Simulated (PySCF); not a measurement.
**Worked example: the step energy**

An elementary step of CH5BFN, closed shell (CH₅BFN ([CH3][B]([NH2])[F]) → CH₂BF ([CH2][B][F]) + NH₃ (still joined by a long B–N bond); B–N, C–H broken or loosened, N–H formed or tightened). “Start” and “end” are the PBE0-D4/def2-TZVP structures reached by relaxing down either side of its saddle point, with the molecules still in contact.

Program: PySCF 2.14 with density fitting (its default auxiliary sets; JK sets also for MP2 and CCSD(T)). Basis: def2-TZVPP and def2-QZVPP. Cores are frozen in the correlated methods.

Energies in eV:

| quantity | end | start |
| --- | --- | --- |
| Hartree–Fock, triple zeta (X = 3) | -5972.26411 | -5974.89788 |
| Hartree–Fock, quadruple zeta (X = 4) | -5972.55058 | -5975.17678 |
| MP2 correlation, X = 3 | -20.31679 | -20.07271 |
| MP2 correlation, X = 4 | -21.89009 | -21.64110 |
| CCSD(T) correlation, X = 3 | -21.83266 | -21.56764 |

(1) Work out the step energy at the basis limit: extrapolate Hartree–Fock as E(X) = E∞ + A exp(−7.88 √X) and the MP2 correlation as E(X) = E∞ + B X^−2.97 (the exponents that Neese and Valeev fitted for def2-TZVPP and QZVPP), then add CCSD(T) − MP2 in triple zeta.

No T1 diagnostic of these runs exceeds 0.013.

Answers

(1) Each step is linear, so take the differences first (end − start): Hartree–Fock 2.63377 (X = 3) and 2.62620 (X = 4); MP2 correlation -0.24408 and -0.24899; CCSD(T) correlation -0.26502.
Two points give E∞ = E(4) + w [E(4) − E(3)], with w = 1/(exp(7.88 (2 − √3)) − 1) = 0.1377 for Hartree–Fock and w = 1/((4/3)^2.97 − 1) = 0.7407 for the correlation.
Hartree–Fock: 2.62620 + 0.1377 × (-0.00757) = 2.6252 eV.
MP2 correlation: -0.24899 + 0.7407 × (-0.00491) = -0.2526 eV.
CCSD(T) − MP2: -0.26502 − (-0.24408) = -0.0209 eV.
Sum: 2.6252 + (-0.2526) + (-0.0209) = 2.3517 eV, or 54.23 kcal/mol. Plain CCSD(T) in triple zeta gives 2.3688 eV, so the larger basis shifts the result by -0.0171 eV.

Labels in which every atom is bracketed show which atoms are joined, not bond orders.

For scale, one of the runs: CCSD(T)/def2-TZVPP, 194 basis functions, launched by `OMP_NUM_THREADS=4 python run.py`. Hardware: 4 CPU threads of a Oxide Virtual Turin-like, shared host. Wall time 4.1 min; peak host memory 2.5 GiB.
